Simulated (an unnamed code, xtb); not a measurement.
**CH2BrF3Si: where a starting geometry ends**

The starting geometry of this gas-phase singlet has its atoms placed at random.

```yaml
atoms:
  - { symbol: C, position_ang: [-1.9941, -0.7298, 0.5622] }
  - { symbol: Br, position_ang: [0.0035, 0.6925, 0.8390] }
  - { symbol: F, position_ang: [-1.6074, 1.3040, -0.1022] }
  - { symbol: F, position_ang: [-1.2703, -1.8825, 0.2317] }
  - { symbol: F, position_ang: [1.5154, -0.2411, -1.6928] }
  - { symbol: Si, position_ang: [-0.4809, -0.4279, -1.1866] }
  - { symbol: H, position_ang: [-0.3682, -1.7422, -0.0366] }
  - { symbol: H, position_ang: [-0.0943, 1.8354, -0.1593] }
```

Problem. Guess where an optimisation with r2SCAN-D4/def2-SVP ends from this start.

Solution. It falls apart into CHBrF2Si + FH. Distances that change by over a tenth: Si6–H7 (1.75 → 1.48 Å). Contacts that open: Br2–F3 (1.96 → 3.42 Å), Br2–H8 (1.52 → 3.28 Å), F4–H7 (0.95 → 3.24 Å). Contacts that close: C1–Si6 (2.33 → 1.93 Å), F3–H8 (1.60 → 0.96 Å), F5–Si6 (2.07 → 1.61 Å).

The energy falls by 14.39 eV over 29 steps:

| step | E − E(last) (eV) |
| --- | --- |
| 1 | 14.389 |
| 4 | 6.148 |
| 7 | 1.423 |
| 10 | 0.495 |
| 13 | 0.350 |
| 17 | 0.240 |
| 20 | 0.041 |
| 23 | 0.002 |
| 26 | 0.000 |
| 29 | 0.000 |

Final geometry (Å):

```xyz
8

C    -1.6260   -0.3511    0.1333
Br    1.0395    0.1452    1.2652
F    -1.0908    2.1155   -0.5494
F    -2.1946   -1.3174    0.7978
F     0.4834   -0.0943   -1.8820
Si    0.1301   -0.8336   -0.4986
H     0.5736   -2.2454   -0.6068
H    -1.6116    1.3895   -0.2040
```

From the same start GFN2-xTB ends elsewhere, differing in C1–Br2 (2.07 against 2.94 Å here), Br2–Si6 (3.24 against 2.21 Å here), Br2–H8 (1.42 against 3.28 Å here), F3–Si6 (1.60 against 3.19 Å here), F3–H8 (5.13 against 0.96 Å here).

From so rough a start the end depends on the optimiser's path, so another program may land elsewhere. The end wasn't checked by frequencies. Run with the unnamed code, 110 s on 2 threads of Intel(R) Xeon(R) Platinum 8488C (Sapphire Rapids) (shared host).
